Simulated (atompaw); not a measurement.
# Cutoff test, Gd, PAW (atompaw)

gadolinium, PAW, made with atompaw 4.2.0.5 (PBEsol, scalar-relativistic). Core [Kr] 4d10, reference 4f7 5s2 5p6 5d1 6s1.5 6p0.5. Waves: 5s (bound): rc 1.50 bohr; 6s (bound): rc 3.00 bohr; 5p (bound): rc 1.75 bohr; 6p (bound): rc 2.65 bohr; 5d (bound): rc 3.00 bohr; 5d channel at 7.79 Ry: rc 3.00 bohr; 4f (bound): rc 1.40 bohr; 4f channel at 2.15 Ry: rc 1.40 bohr. Local part: troulliermartins scheme with l = 4 at -0.5 Ry, radius 2.50 bohr. Core correction: smooth core density matched at 1.65 bohr. Augmentation charge: besselshape compensation charge, radius 2.85 bohr; PAW radius 3.00 bohr; waves and projectors: custom rrkj vanderbiltortho.

The pseudo-atom Hamiltonian at the reference potential is diagonalised in spherical Bessel functions j_l(qr) that vanish at 20 bohr, with q² up to the cutoff. All-electron valence levels (Ry): 5s -3.7070, 6s -0.3331, 5p -2.0535, 6p -0.1199, 5d -0.2263, 4f -0.6906.

Task: How do the lowest levels (Ry) of each channel move with the cutoff, and are there ghosts?

Result:

```csv
cutoff (Ry),s #1,s #2,p #1,p #2,p #3,d #1,d #2,f #1,Σ f·Δε (mRy)
8,-3.6807,-0.3331,-1.9212,-0.0833,0.0430,-0.2165,0.0345,0.0837,6295.2
18,-3.7060,-0.3331,-2.0460,-0.1191,0.0314,-0.2263,0.0342,0.0836,5467.0
40,-3.7068,-0.3331,-2.0534,-0.1199,0.0312,-0.2263,0.0342,-0.5837,750.0
60,-3.7069,-0.3331,-2.0535,-0.1199,0.0312,-0.2263,0.0342,-0.6835,49.9
110,-3.7069,-0.3331,-2.0535,-0.1199,0.0312,-0.2263,0.0342,-0.6904,1.4
180,-3.7070,-0.3331,-2.0535,-0.1199,0.0312,-0.2263,0.0342,-0.6906,0.2
400,-3.7070,-0.3331,-2.0535,-0.1199,0.0312,-0.2263,0.0342,-0.6906,0.0
```

Result: no extra level below or beside the all-electron valence levels (s, p, d, f tested); 10 mRy is reached at 80 Ry and 1 mRy at 140 Ry.

Cost: the atompaw run behind this took 11 s (wall time) on one thread (processor not recorded).
